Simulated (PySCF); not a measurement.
Identify the unknown among the candidates.

All candidates are C9H10.

| technique | computed result |
| --- | --- |
| Triplet | lowest triplet excitation (Tamm–Dancoff): 2.42 eV [TDA B3LYP/def2-SVPD] |
| Polarisability | 130.3 au [B3LYP/def2-SVPD] |
| Rotational structure | rotational constants A, B, C: 2.037, 0.874, 0.614 GHz [PBE0-D3(BJ)/def2-SVP] |
| 13C NMR | chemical shifts (computed TMS as zero) by class: 145.1 (1 C), 141.1 (1 C), 140.8 (1 C), 137.7 (1 C), 132.7 (1 C), 127.0 (1 C), 97.0 (1 C), 81.8 (1 C), 5.4 (1 C) ppm [GIAO PBE0/pcSseg-1] |
| 1H NMR | chemical shifts (computed TMS as zero) by class: 6.73 (1 H), 6.50 (1 H), 6.12 (1 H), 5.73 (1 H), 5.62 (1 H), 5.57 (1 H), 5.46 (1 H), 2.11 (3 H) ppm [GIAO PBE0/pcSseg-1] |
| Valence photoelectron | vertical ionisation energy: 7.73 eV [ΔSCF B3LYP/def2-SVPD] |
| Dipole | 0.79 D [B3LYP/def2-SVPD] |

The electronic properties come from PySCF, for the isolated species, density fitting. Levels stand in brackets. One conformer (not necessarily the lowest) at the PBE0-D3(BJ)/def2-SVP geometry, without solvent, vibrations or thermal averaging. NMR classes are plain means over equivalent atoms (diastereotopic ones count apart unless rotation or inversion swaps them), as if these changed places fast.

Task: Which candidate is it?
A. `C#C/C=C\C(C=C)=C/C`
B. `c1ccc2c(c1)CCC2`
C. `C=C/C=C/C(=C)C#CC`
D. `CC#C[C@@]12[C@H]3C[C@@H]1[C@@H]2C3`
E. `C#CC#CCC(=C)CC`

Result: C. It is `C=C/C=C/C(=C)C#CC`. Numbering: `[CH2:1]=[CH:2]/[CH:3]=[CH:4]/[C:5](=[CH2:6])[C:7]#[C:8][CH3:9]`. Its formula, C9H10, gives 5 degrees of unsaturation: 0 rings and 5 π bonds in the structure found. 9 carbons fall into 9 classes; from least to most shielded: alkene CH carbon [C2] (145.1 ppm), alkene CH carbon [C3] (141.1 ppm), alkene CH carbon [C4] (140.8 ppm), fully substituted alkene carbon [C5] (137.7 ppm), terminal =CH2 carbon [C6] (132.7 ppm), terminal =CH2 carbon [C1] (127.0 ppm), alkyne carbon [C8] (97.0 ppm), alkyne carbon [C7] (81.8 ppm), propargylic carbon [C9] (5.4 ppm). Hydrogen classes from least to most shielded: 1 H on an alkene CH carbon, C3 (6.73 ppm), 1 H on an alkene CH carbon, C2 (6.50 ppm), 1 H on an alkene CH carbon, C4 (6.12 ppm), 1 H on a terminal =CH2 carbon, C6 (5.73 ppm), 1 H on a terminal =CH2 carbon, C6 (5.62 ppm), 1 H on a terminal =CH2 carbon, C1 (5.57 ppm), 1 H on a terminal =CH2 carbon, C1 (5.46 ppm), 3 H on a propargylic carbon, C9 (2.11 ppm). The first electron is taken from the HOMO, whose largest Löwdin shares are 0.21 on a terminal =CH2 carbon, 0.15 on a terminal =CH2 carbon, 0.14 on an alkene CH carbon and 0.13 on an alkene CH carbon. By its constants the optimised geometry is an asymmetric top.

The others, at the same levels:
- `CC#C[C@@]12[C@H]3C[C@@H]1[C@@H]2C3` fails: its computed static isotropic polarisability is 103.9 au (against 130.3 au), rotational constant A is 4.330 GHz (against 2.037 GHz) and smallest rotational constant is 0.890 GHz (against 0.614 GHz).
- `C#C/C=C\C(C=C)=C/C` fails: its computed static isotropic polarisability is 122.3 au (against 130.3 au), rotational constant A is 2.556 GHz (against 2.037 GHz) and smallest rotational constant is 0.781 GHz (against 0.614 GHz).
- `c1ccc2c(c1)CCC2` fails: it has 5 carbon classes against 9; its computed 13C shifts are 149.1 (2 C), 131.8 (2 C), 129.7 (2 C), 35.9 (2 C), 28.5 (1 C) ppm, 1H shifts are 7.36 (2 H), 7.26 (2 H), 2.86 (4 H), 1.93 (2 H) ppm and vertical ionisation energy is 8.44 eV (against 7.73 eV).
- `C#CC#CCC(=C)CC` fails: its computed vertical ionisation energy is 8.81 eV (against 7.73 eV), lowest triplet excitation (Tamm–Dancoff) is 3.76 eV (against 2.42 eV) and static isotropic polarisability is 116.6 au (against 130.3 au).

Each candidate is one conformer, not necessarily the lowest. The conformers computed, where there is a choice (atom-mapped SMILES and torsion angles):
- `[CH2:1]=[CH:2]/[CH:3]=[CH:4]/[C:5](=[CH2:6])[C:7]#[C:8][CH3:9]`: C1–C2–C3–C4 180°, C3–C4–C5–C6 180°
- `[CH:1]#[C:2]/[CH:3]=[CH:4]\[C:5]([CH:6]=[CH2:7])=[CH:8]/[CH3:9]`: C3–C4–C5–C6 11°, C4–C5–C6–C7 -140°
- `[CH:1]#[C:2][C:3]#[C:4][CH2:5][C:6](=[CH2:7])[CH2:8][CH3:9]`: C4–C5–C6–C7 130°, C5–C6–C8–C9 -57°

The conformers of `c1ccc2c(c1)CCC2` aren't listed.

Wall-clock times with 19 atoms in the input: PBE0/pcSseg-1 NMR shielding (2 runs), 32 to 60 s each; PBE0-D3(BJ)/def2-SVP geometry optimisation (3 runs), 2 to 7 min each; TDDFT B3LYP/def2-SVPD (5 runs), 1.9 to 9.9 min each. They ran on one thread of Arm Neoverse N1 (where recorded). Each time covers all that its run computed. Some hosts were shared, so the times are rough.
